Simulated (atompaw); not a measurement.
## Al: PAW (atompaw) pseudisation with PBE, scalar-relativistic reference atom.

```
Element                 : aluminium
Generator               : atompaw 4.2.0.5
Type                    : PAW
Functional              : PBE
Relativity              : scalar-relativistic
Frozen core             : [He]
Valence charge          : 11
Reference configuration : 2s2 2p6 3s1 3p0 (charge +2)
Partial waves           : 2s (bound): rc 0.90 bohr; 3s (bound): rc 1.10 bohr; 2p (bound): rc 0.50 bohr; 3p (bound, empty): rc 1.00 bohr
Local potential         : bessel scheme, radius 0.85 bohr
Core correction         : smooth core density matched at 0.85 bohr
Augmentation charge     : besselshape compensation charge, radius 1.05 bohr; PAW radius 1.10 bohr; waves and projectors: custom rrkj gramschmidtortho
```

All-electron outer shells of the reference configuration (PBE, scalar-relativistic, ld1.x):

```csv
shell,level (eV),outermost node (bohr),outermost maximum (bohr)
2s,-128.77,0.16,0.50
2p,-90.26,–,0.43
3s,-23.75,0.79,1.91
3p,-17.20,0.80,2.19
```

(1) Estimate the cutoffs (Ry, on a coarse ladder) from which the occupation-weighted sum of valence levels, in a spherical-Bessel basis at the reference potential, stays within 10 and 1 mRy of its value at 400 Ry.

(2) What does a ghost test show?

(3) Is the overlap operator S = 1 + Σ q|β⟩⟨β| positive definite (Bessel basis up to 400 Ry)?

(4) Which valence shell sets the plane-wave cutoff?

Results:

(1) 300 Ry and over 300 Ry.

(2) No extra level below or beside the all-electron valence levels (s, p, d, f tested).

(3) Yes: its lowest eigenvalue is 0.15 (s channel).

(4) 2p: its level needs over 300 Ry to come within 1 mRy, against 80 Ry for 3s.

Run time: the atompaw run behind this took 1 s (wall time) on one thread (processor not recorded).
